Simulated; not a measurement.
Program: an electronic-structure code.

The input (input.yaml):

```yaml
crystal:
  periodic: [false, false, false]
  atoms:
    - { symbol: Si, position_ang: [-0.064898, -0.08006, -0.061111] }
    - { symbol: O, position_ang: [0.187968, -0.283161, 1.617879] }
    - { symbol: Si, position_ang: [-1.161063, -0.384347, 2.639312] }
    - { symbol: H, position_ang: [-2.008573, -1.515784, 2.316614] }
    - { symbol: H, position_ang: [-0.656379, -0.540174, 3.983043] }
    - { symbol: H, position_ang: [-1.98178, 0.809464, 2.575068] }
    - { symbol: "N", position_ang: [1.560414, 0.063783, -0.766931] }
    - { symbol: H, position_ang: [2.133874, -0.776842, -0.519676] }
    - { symbol: H, position_ang: [2.079833, 0.852734, -0.314769] }
    - { symbol: Si, position_ang: [-1.15258, 1.846464, -0.564389] }
    - { symbol: H, position_ang: [-2.552707, 1.767308, -0.220811] }
    - { symbol: H, position_ang: [-0.593411, 2.976889, 0.139016] }
    - { symbol: H, position_ang: [-1.067372, 2.114528, -1.979998] }
    - { symbol: Si, position_ang: [-1.014769, -1.897171, -1.03126] }
    - { symbol: H, position_ang: [-2.356207, -2.118312, -0.544078] }
    - { symbol: H, position_ang: [-1.097526, -1.719143, -2.461593] }
    - { symbol: H, position_ang: [-0.252723, -3.096775, -0.773116] }
basis:
  gaussian: { orbitals: STO-3G }
hamiltonian:
  xc: pbe0
md:
  timestep: 0.5
  n_steps: 25
  ensemble: nvt
  temperature: 300.0
  initial_velocities: maxwell_boltzmann
  seed: 805935
  friction: 1.0
```

Launched with:

```bash
$ dft run input.yaml --threads 1 --pin off --max-ram 2048MiB --backend cpu --events-out ev --progress --plain --runs-dir out
```

Q: Does this input run?

A: The program refused the input.

```
Error: YAML parse error: error: line 28 column 13: unknown variant `nvt`, expected one of nve, nve_milne, nvt_langevin, nvt_nose_hoover, npt_langevin
  --> <input>:28:13
   |
26 |   timestep: 0.5
27 |   n_steps: 25
28 |   ensemble: nvt
   |             ^ unknown variant `nvt`, expected one of nve, nve_milne, nvt_langevin, nvt_nose_hoover, npt_langevin
29 |   temperature: 300.0
30 |   initial_velocities: maxwell_boltzmann
```

The PBE0/STO-3G dynamics run behind this (17 atoms in its input) lasted 0.02 s of wall time on one thread of Intel Xeon 6975P-C (Granite Rapids). The host was shared with other jobs. The program was a development build.
